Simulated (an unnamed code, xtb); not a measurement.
## Ligand exchange: C3H5N + C2H6O2Si → C3H5NO + C2H6OSi

Species: C3H5N (propanenitrile) `CCC#N`, singlet; C2H6O2Si `C=C[SiH](O)O`, singlet; C3H5NO (3-hydroxypropionitrile) `N#CCCO`, singlet; C2H6OSi `C=C[SiH2]O`, singlet. The partners trade H for OH: C–H and Si–OH bonds give way to C–OH and Si–H.

Shapes, held fixed at every level: PBE0-D4/def2-TZVP. Flexible molecules stand in one conformer, not always the lowest. Programs: unnamed code, xtb 6.7.1. The zero-point and thermal change to 298 K, harmonic and unscaled (PBE0-D4/def2-TZVP), is -4.4 kJ/mol.

| level | kind | ΔH(298 K) (kJ/mol) | less CCSD(T)/CBS estimate |
| --- | --- | --- | --- |
| GFN0-xTB | semi-empirical | -18.0 | -222.8 |
| HF/def2-SVP | Hartree–Fock | +183.1 | -21.7 |
| SPW92/def2-TZVPP | LDA | +192.4 | -12.4 |
| r2SCAN0-D4/def2-TZVPP | global hybrid | +204.9 | +0.1 |
| B2PLYP/def2-TZVPP | double hybrid | +203.2 | -1.6 |
| MP2/def2-SVP | perturbation theory | +189.8 | -15.0 |
| MP2/def2-TZVPP | perturbation theory | +209.9 | +5.1 |
| CCSD(T)/def2-SVP | coupled cluster or CI | +180.1 | -24.7 |
| CCSD(T)/CBS estimate | coupled cluster or CI | +204.8 | 0.0 |

The highest level, CCSD(T)/CBS estimate, gives ΔH(298 K) = +204.8 kJ/mol; the levels span -18.0 to +209.9. They disagree on the sign: 8 of 9 are positive. GFN0-xTB strays far from the other rows. The column of differences is taken from that level and isn't an error. No measured value is set beside it here. The CBS estimate extrapolates MP2 from def2-TZVPP and def2-QZVPP and adds CCSD(T) − MP2 in the triple-zeta set, cores frozen.

Run times: PBE0-D4/def2-TZVP vibrational analysis in the unnamed code (4 runs, 9 to 11 atoms), 55 s to 4 min each on 2 to 4 threads. The times give a sense of scale. Some hosts were shared with other jobs. The unnamed code was a development build.
